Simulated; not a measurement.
Numerical settings for the californium ion Cf+, [Rn] 5f10 7s1. Method: Dirac Kohn-Sham, PBE, spin-unpolarised, spherical densities, finite nucleus; open shells fill j = l - 1/2 first; Fermi nuclear charge, rms radius 5.84 fm (estimated from 0.836 A^(1/3) + 0.57 fm); computed with a radial shooting solver on a logarithmic mesh with Libxc functionals. The defaults (mesh step 0.008 in ln r, mesh end at 40 bohr or more with all orbitals vanishing there, Anderson mixing 0.5 over 9 steps, residual threshold near 1e-9 with the energy settled to 1e-9 hartree or 1e-11 of itself, here a cap of 82 iterations) give E = -33075.410 hartree and 7s1/2 at -9.334 eV in 14 iterations. Run on one thread of a shared host, so times are rough (Arm Neoverse V1): 0.21 s of CPU time, 0.21 s wall, 14 iterations on 2398 mesh points. Changes against that run (0 stands for a change within the tolerance of the run):

| setting | iterations | converged | E (mhartree) | e(7s1/2) (meV) | CPU (s) |
|---|---|---|---|---|---|
| mesh step in ln r 0.03 | 14 | yes | +0.0326 | 0 | 0.07 |
| mesh step in ln r 0.005 | 14 | yes | 0 | 0 | 0.33 |
| mesh step in ln r 0.02 | 14 | yes | +0.00285 | 0 | 0.1 |
| mesh end (bohr) 1 | 14 | level above zero | +4.36e+05 | +1.91e+06 | 0.15 |
| mesh end (bohr) 2 | 13 | level above zero | +1.87e+04 | +1.94e+05 | 0.15 |
| residual threshold 1e-05 | 11 | yes | 0 | +0.0468 | 0.19 |
| residual threshold 0.1 | 10 | yes | 0 | +0.137 | 0.18 |
| mixing 0.05 | 29 | yes | 0 | 0 | 0.38 |
| linear mixing, mixing 0.8 | 82 | no | +5.37e+04 | +1.01e+03 | 2.4 |
| linear mixing, mixing 0.2 | 82 | no | 0 | 0 | 0.79 |
| mixing history 3 | 17 | yes | 0 | 0 | 0.23 |
| iteration cap 3 | 3 | no | +57.9 | -878 | 0.07 |

Settled on a wrong energy, with an occupied level pushed above zero by the early mesh end: mesh end (bohr) 1 (+436 hartree); mesh end (bohr) 2 (+18.7 hartree). Apart from these: no run marked as converged misses the energy by more than 1 mhartree. A mesh that ends early acts as a hard wall.
